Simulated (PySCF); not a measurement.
## Electronic absorption of C4H6Se

Compound: C4H6Se.
SMILES with atom numbers: `[CH2:1]=[C:2]([CH3:3])[CH:4]=[Se:5]` (hydrogens: H6, H7 on C1; H8, H9, H10 on C3; H11 on C4)

Geometry (PBE0-D3(BJ)/def2-SVP, Å), atoms numbered from 1 in this order:
```xyz
11
C4H6Se angstrom
C     -0.2505    1.3204    0.3597
C      0.0305    0.0479    0.0011
C     -1.0347   -0.9637   -0.2852
C      1.4307   -0.3258   -0.1012
Se     2.0653   -1.9102   -0.5482
H     -1.2801    1.6755    0.4566
H      0.5493    2.0377    0.5644
H     -0.9442   -1.8228    0.3974
H     -0.9191   -1.3695   -1.3018
H     -2.0371   -0.5271   -0.1827
H      2.1407    0.4812    0.1280
```

Computed with PySCF, TDDFT CAM-B3LYP/def2-SVPD, vertical, gas phase, core orbitals frozen in the response. The CAM-B3LYP/def2-SVPD calculation is non-relativistic and has no spin–orbit coupling, an omission that weighs most on selenium.

```json
{"state": "S1", "E (eV)": "1.86", "ν̃ (cm⁻¹)": "15000", "f": "0.0000", "|μ| (D)": "0.06", "symmetry": "–", "main configurations (H = HOMO, L = LUMO)": "H→L (98%)"}
{"state": "S2", "E (eV)": "4.41", "ν̃ (cm⁻¹)": "35570", "f": "0.473", "|μ| (D)": "5.32", "symmetry": "A′", "main configurations (H = HOMO, L = LUMO)": "H-1→L (96%)"}
{"state": "S3", "E (eV)": "5.67", "ν̃ (cm⁻¹)": "45750", "f": "0.0051", "|μ| (D)": "0.49", "symmetry": "A″", "main configurations (H = HOMO, L = LUMO)": "H-3→L (97%)"}
{"state": "S4", "E (eV)": "5.84", "ν̃ (cm⁻¹)": "47080", "f": "0.014", "|μ| (D)": "0.78", "symmetry": "A′", "main configurations (H = HOMO, L = LUMO)": "H→L+1 (62%), H→L+2 (17%), H→L+5 (9%)"}
{"state": "S5", "E (eV)": "5.93", "ν̃ (cm⁻¹)": "47840", "f": "0.050", "|μ| (D)": "1.49", "symmetry": "A′", "main configurations (H = HOMO, L = LUMO)": "H→L+2 (47%), H-2→L (30%), H→L+4 (9%)"}
{"state": "S6", "E (eV)": "5.96", "ν̃ (cm⁻¹)": "48060", "f": "0.038", "|μ| (D)": "1.30", "symmetry": "A′", "main configurations (H = HOMO, L = LUMO)": "H-2→L (65%), H→L+2 (25%)"}
```

The lowest singlet lies at 1.86 eV (667 nm, visible) and is dark (f under 0.0005); its leading configuration is HOMO→LUMO (98%). The most intense listed level is S2 at 4.41 eV (281 nm, f = 0.473), 2.55 eV above S1. Löwdin shares by element: HOMO selenium 78%, carbon 14% or more; LUMO carbon 55% or more, selenium 37%. Orbital energies (eV): HOMO-3 -11.49, HOMO-2 -10.62, HOMO-1 -8.46, HOMO -7.49, LUMO -1.84, LUMO+1 1.12, LUMO+2 1.45. The oscillator strengths of these states sum to 0.579; summed over the whole spectrum of an exact calculation they would give the number of electrons, 64 (Thomas–Reiche–Kuhn). Of the 6 states listed, 4 reach f = 0.01 and 1 stays under 0.0005. S1 lies in the visible range (380 to 750 nm), at 667 nm, dark in the vertical dipole picture (f under 0.0005); light of that wavelength is red, and its complementary colour is blue-green. Symmetry labels in Cs follow from the direction of the transition dipole and are given only for states with f of 0.002 or more. The window holds the lowest 6 singlets.

Hardware: one thread of an AMD EPYC 7B13, no GPU, shared host with 64 logical CPUs at a one-minute load of 14. Cost: 19 s, 0.77 GiB resident at most.

One conformer stands for the species.
